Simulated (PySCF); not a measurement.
**Telling isomers of C5H12N2Si apart by NMR**

One conformer, relativity neglected, no solvent model, equivalent nuclei averaged. Shieldings: GIAO PBE0/pcSseg-1; GFN2-xTB structure; PySCF 2.14.0 with density-fitted response routines.

Chemical shifts δ = σref − σ; 1H, 13C against TMS, all at this level. Where no couplings were computed, multiplicities follow the n + 1 count of equivalent neighbours, and m marks all less simple cases (inequivalent or close neighbours, rings, F or P nearby). Shifts are as computed. Against solution values, carbons near 30 ppm lie about +3 ppm off and those near 130 ppm about +5 ppm. Of 1211 compounds with measured shifts, 218 miss one by over three times the rms of a fit or turn the order of signals round; such compounds aren't used in these exercises.

(1) Tabulate the signals of `C=CCN([SiH3])/N=C/C`, `CCC1=NN([SiH3])CC1`, `CN([SiH3])/N=C\C1CC1` and their relative energies.

(2) What is the quickest way to tell C=CCN([SiH3])/N=C/C from CCC1=NN([SiH3])CC1?

(3) What is the quickest way to tell C=CCN([SiH3])/N=C/C from CN([SiH3])/N=C\C1CC1?

(4) What is the quickest way to tell CCC1=NN([SiH3])CC1 from CN([SiH3])/N=C\C1CC1?

Results:

(1) 
```tsv
SMILES	carbon types	δC	δH	E rel. (kcal/mol)
C=CCN([SiH3])/N=C/C	2×CH 2×CH2 1×CH3	147.4, 131.3, 120.6, 67.0, 23.6	6.79 (q, 1H), 6.26 (m, 1H), 5.31 (m, 1H), 5.23 (m, 1H), 4.54 (s, 3H), 3.99 (d, 2H), 2.09 (d, 3H)	27.0
CCC1=NN([SiH3])CC1	1×C 3×CH2 1×CH3	151.3, 50.1, 36.3, 27.9, 15.4	4.84 (s, 3H), 3.57 (m, 2H), 2.82 (m, 2H), 2.38 (q, 2H), 1.09 (t, 3H)	0.0
CN([SiH3])/N=C\C1CC1	2×CH 2×CH2 1×CH3	142.5, 49.8, 15.4, 10.1	5.75 (d, 1H), 5.02 (s, 3H), 3.32 (s, 3H), 1.66 (m, 1H), 0.82 (m, 2H), 0.48 (m, 2H)	34.6
```

Energies are electronic energies at PBE0/pcSseg-1 on these geometries, without zero-point or thermal terms, each for the one conformer computed, which needn't be the lowest.

(2) Both give the same number of carbon signals, but DEPT or the intensities differ. The first has an alkene CH at 147.4 ppm, the second a C=N carbon (C) at 151.3 ppm. In the proton spectra the most deshielded non-exchanging signals are 6.79 (q, 1H) and 4.84 (s, 3H).

(3) Count the carbon signals: 5 against 4. The first has a terminal =CH2 carbon at 120.6 ppm, the second a three-membered-ring carbon (CH) at 15.4 ppm. Their most deshielded carbons lie at 147.4 and 142.5 ppm. In the proton spectra the most deshielded non-exchanging signals are 6.79 (q, 1H) and 5.75 (d, 1H).

(4) Count the carbon signals: 5 against 4. The first has a C=N carbon (C) at 151.3 ppm, the second a C=N carbon (CH) at 142.5 ppm. In the proton spectra the most deshielded non-exchanging signals are 4.84 (s, 3H) and 5.75 (d, 1H).

Time and hardware: 3 timed runs behind this (PBE0/pcSseg-1 NMR shielding; inputs of 20 atoms) took 73 s to 1.7 min of wall time each, on one thread of Arm Neoverse V1 (where recorded). Some hosts were shared with other jobs.
